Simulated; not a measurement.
Dispersion coefficients C6 (hartree bohr^6) between ground-configuration atoms and ions, from the Casimir-Polder integral (3/pi) of alpha_A(iw) alpha_B(iw). All-electron calculation, scalar-relativistic Kohn-Sham, PBE, spin-polarised, spherical densities, finite nucleus; open shells are filled with parallel spins first (spin-orbit coupling, left out, can overturn this in heavy ions); Fermi nuclear charge, rms radius of each element as measured or else 0.836 A^(1/3) + 0.57 fm. Program: a radial shooting solver on a logarithmic mesh with Libxc functionals. Response by self-consistent Sternheimer equations with the Hartree and adiabatic LDA kernel, the relativistic mass of each level held fixed and spin-orbit coupling left out. For heavy and open-shell atoms this level of theory can miss by tens of per cent.

\begin{tabular}{lrrrrrr}
C6 & Dy+ & Sb & Md & W+ & Sr2+ & Bi+ \\ \hline
Dy+ & 554.1 &  &  &  &  &  \\
Sb & 522.3 & 525.0 &  &  &  &  \\
Md & 928.2 & 871.9 & 1558 &  &  &  \\
W+ & 383.1 & 388.0 & 637.2 & 288.8 &  &  \\
Sr2+ & 98.78 & 107.8 & 160.6 & 83.43 & 29.51 &  \\
Bi+ & 349.0 & 361.7 & 578.5 & 271.0 & 81.77 & 257.1 \\
\end{tabular}

Static polarisabilities (bohr^3): Dy+ ([Xe] 4f10 6s1) 67.21, Sb ([Kr] 4d10 5s2 5p3) 47.91, Md ([Rn] 5f13 7s2) 113.3, W+ ([Xe] 4f14 5d4 6s1) 33.88, Sr2+ ([Kr]) 5.934, Bi+ ([Hg] 6p2) 27.86. The combination rule 2 Ca Cb / ((alpha_b/alpha_a) Ca + (alpha_a/alpha_b) Cb) gives 102.2 for Sb-Sr2+, against 107.8 from the integral.

Run times: 6 timed runs behind this took 0.91 to 2.7 s of wall time each (median 1.9 s), on one thread (processor not recorded).
